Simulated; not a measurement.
Born–Oppenheimer molecular dynamics of C₂H₂SSi (6 atoms, charge 0, multiplicity 1). It starts at the highest image of a converged band. Of that band: Neighbouring images differ by up to 1.7 eV, so the band resolves the path poorly. A vibrational analysis at the climbing image gives one clearly imaginary mode, 918i cm⁻¹: a first-order saddle point.

Level of theory: UKS B3LYP-D4/def2-mTZVP.

```
ensemble                      : NVE (velocity Verlet)
time step                     : 0.5 fs
steps asked                   : 200
starting velocities drawn for : 100 K
seed                          : 8993
```

Frames 5 fs apart, positions in Å, forces in eV/Å.

Velocities at 15.0 fs (Å/ps):

```
C -1.71 1.58 2.04
Si 0.17 -1.30 -0.21
C -1.49 -0.08 0.41
S 0.54 0.24 -0.06
H 22.61 5.39 -14.71
H -6.53 5.32 -6.81
```

```xyz
6
Properties=species:S:1:pos:R:3:forces:R:3 time_fs=15.0 energy_less_start_eV=-0.004 T=109
C -1.211 0.986 0.199 -0.20 0.07 0.52
Si 0.481 0.404 0.206 -0.01 -0.60 0.25
C 0.597 -1.476 0.200 0.31 0.16 0.02
S 1.415 -2.762 0.521 -0.15 0.04 -0.03
H 0.167 0.766 -1.216 0.27 0.11 -0.58
H -1.219 2.080 0.176 -0.21 0.22 -0.18
6
Properties=species:S:1:pos:R:3:forces:R:3 time_fs=20.0 energy_less_start_eV=-0.105 T=303
C -1.221 0.997 0.214 0.02 0.48 0.49
Si 0.481 0.396 0.204 -0.65 -0.06 -1.06
C 0.593 -1.476 0.202 0.44 0.11 0.08
S 1.417 -2.761 0.521 -0.23 0.09 -0.06
H 0.327 0.788 -1.311 0.57 -0.31 0.57
H -1.275 2.102 0.127 -0.16 -0.32 -0.02
6
Properties=species:S:1:pos:R:3:forces:R:3 time_fs=25.0 energy_less_start_eV=-0.334 T=745
C -1.230 1.014 0.239 0.45 -0.28 0.42
Si 0.476 0.387 0.194 -1.05 0.09 -1.06
C 0.598 -1.472 0.206 0.46 0.27 0.14
S 1.417 -2.759 0.520 -0.22 -0.02 -0.04
H 0.616 0.745 -1.297 0.50 -0.29 0.49
H -1.371 2.081 0.071 -0.15 0.23 0.05
6
Properties=species:S:1:pos:R:3:forces:R:3 time_fs=30.0 energy_less_start_eV=-0.557 T=1178
C -1.231 1.030 0.272 0.56 0.03 -0.14
Si 0.461 0.378 0.175 -1.16 0.00 -0.38
C 0.612 -1.463 0.213 0.41 0.47 0.24
S 1.416 -2.757 0.519 -0.20 -0.16 -0.01
H 1.022 0.640 -1.179 0.23 0.01 -0.01
H -1.494 2.076 0.032 0.16 -0.35 0.30
6
Properties=species:S:1:pos:R:3:forces:R:3 time_fs=35.0 energy_less_start_eV=-0.550 T=1163
C -1.220 1.042 0.303 0.85 -0.97 -0.32
Si 0.438 0.370 0.152 -0.26 0.17 -0.96
C 0.634 -1.445 0.225 0.36 0.38 0.39
S 1.413 -2.756 0.518 -0.31 -0.09 -0.04
H 1.463 0.532 -1.028 -0.78 0.15 0.75
H -1.589 2.027 0.055 0.15 0.36 0.19
6
Properties=species:S:1:pos:R:3:forces:R:3 time_fs=40.0 energy_less_start_eV=-0.516 T=1098
C -1.194 1.039 0.327 0.30 -0.45 -0.46
Si 0.412 0.363 0.122 0.36 0.16 -0.64
C 0.663 -1.420 0.244 0.28 -0.06 0.56
S 1.408 -2.756 0.516 -0.44 0.10 -0.13
H 1.736 0.464 -0.726 -0.99 0.44 0.41
H -1.636 2.022 0.131 0.49 -0.19 0.26
6
Properties=species:S:1:pos:R:3:forces:R:3 time_fs=45.0 energy_less_start_eV=-0.575 T=1212
C -1.160 1.025 0.343 -0.17 -0.55 -0.14
Si 0.388 0.357 0.086 0.23 -0.13 -0.04
C 0.698 -1.396 0.275 0.02 -0.41 0.47
S 1.399 -2.755 0.513 -0.36 0.08 -0.13
H 1.804 0.501 -0.334 0.15 0.71 -0.23
H -1.587 2.008 0.261 0.13 0.31 0.07
6
Properties=species:S:1:pos:R:3:forces:R:3 time_fs=50.0 energy_less_start_eV=-0.604 T=1268
C -1.133 1.003 0.356 -1.61 0.65 0.47
Si 0.369 0.350 0.049 2.35 -0.30 -0.25
C 0.733 -1.379 0.314 -0.24 0.01 0.07
S 1.388 -2.754 0.510 -0.07 -0.38 -0.02
H 1.862 0.693 0.027 -0.54 0.29 -0.10
H -1.493 2.031 0.405 0.11 -0.27 -0.17
6
Properties=species:S:1:pos:R:3:forces:R:3 time_fs=55.0 energy_less_start_eV=-0.548 T=1160
C -1.135 0.990 0.379 -1.56 0.14 0.60
Si 0.368 0.342 0.011 2.99 0.33 0.13
C 0.763 -1.362 0.355 -0.27 0.38 -0.10
S 1.377 -2.756 0.506 0.14 -0.73 0.03
H 1.799 0.947 0.351 -1.09 -0.44 -0.41
H -1.385 2.027 0.512 -0.21 0.32 -0.24
6
Properties=species:S:1:pos:R:3:forces:R:3 time_fs=60.0 energy_less_start_eV=-0.580 T=1221
C -1.168 0.982 0.413 -0.76 0.24 0.38
Si 0.391 0.336 -0.027 0.60 0.87 0.23
C 0.789 -1.339 0.395 0.02 -0.21 0.00
S 1.366 -2.763 0.503 0.06 -0.40 -0.02
H 1.515 1.116 0.588 0.17 -0.26 -0.22
H -1.314 2.061 0.558 -0.10 -0.24 -0.37
6
Properties=species:S:1:pos:R:3:forces:R:3 time_fs=65.0 energy_less_start_eV=-0.411 T=894
C -1.215 0.976 0.455 0.24 -0.51 -0.17
Si 0.420 0.337 -0.063 -0.95 1.27 0.40
C 0.815 -1.320 0.435 0.20 -0.79 0.09
S 1.356 -2.772 0.499 -0.06 0.11 -0.02
H 1.256 1.224 0.776 0.71 -0.15 -0.04
H -1.273 2.067 0.523 -0.14 0.06 -0.27
6
Properties=species:S:1:pos:R:3:forces:R:3 time_fs=70.0 energy_less_start_eV=-0.238 T=560
C -1.258 0.962 0.493 0.88 -0.37 -0.55
Si 0.441 0.349 -0.095 -0.93 1.57 1.37
C 0.844 -1.315 0.476 -0.01 -0.42 -0.05
S 1.345 -2.782 0.496 0.00 0.12 0.03
H 1.148 1.280 0.934 0.23 -0.68 -0.68
H -1.264 2.070 0.423 -0.17 -0.22 -0.12
```

Of the whole run (100 fs, mean temperature of the second half 933 K): The conserved energy stayed within 0.042 meV per atom of its start (net change 0.0048 meV per atom), so the integration is sound. The system heated up, since it started high on the potential surface and ran downhill. A run of 0.1 ps of so small a system gives no equilibrium averages.

The run took 6.8 min on 2 threads of Intel(R) Xeon(R) Platinum 8488C (Sapphire Rapids), with other jobs on the host, peak memory 0.26 GiB.
